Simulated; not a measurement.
A geometry optimisation was started from the structure below. C2H6Cl2Si2, drawn as C=[SiH]C[SiH](Cl)Cl.

```xyz
12

Si    -1.2223    -0.1993     0.6602
Cl     2.4342     0.1320     1.6015
Cl     3.0911    -0.9397    -1.5740
Si     1.6674    -0.0250    -0.3418
C      0.1088    -1.0566    -0.3320
C     -1.7941     1.2976     0.1844
H     -1.7745    -0.8489     1.8577
H      1.3674     1.3171    -0.8627
H      0.3262    -2.0461     0.1198
H     -0.2454    -1.1975    -1.3737
H     -2.5687     1.7902     0.7615
H     -1.3901     1.7761    -0.7009
```
Charge 0, spin multiplicity 1.

Calculation: PBE0/def2-TZVP, restricted.

After 21 energy evaluations the energy has fallen by 2.97 kcal/mol and the intended bonds are there. The end point (C1): minimum.

Final geometry:
Bond lengths (Å): Si1–C5 1.867, Si1–C6 1.698, Si1–H7 1.478, Cl2–Si4 2.049, Cl3–Si4 2.049, Si4–C5 1.853, Si4–H8 1.475, C5–H9 1.094, C5–H10 1.095, C6–H11 1.084, C6–H12 1.084; angles (°): C5–Si1–C6 123.6, C5–Si1–H7 114.3, C6–Si1–H7 122.1, Cl2–Si4–Cl3 108.6, Cl2–Si4–C5 109.3, Cl2–Si4–H8 108.0, Cl3–Si4–C5 110.4, Cl3–Si4–H8 107.8, C5–Si4–H8 112.5, Si1–C5–Si4 113.4, Si1–C5–H9 109.8, Si1–C5–H10 109.0, Si4–C5–H9 108.7, Si4–C5–H10 107.7, H9–C5–H10 108.1, Si1–C6–H11 121.4, Si1–C6–H12 123.1, H11–C6–H12 115.6.

Bonds are judged by distance (1.2 times the sum of covalent radii, 1.32 for bridging hydrogen, 1.5 where pieces are held stiffly; atoms across a flat four-ring of two O, N, S or halogen bridges, and doubly bridged s-block atoms, are not joined).
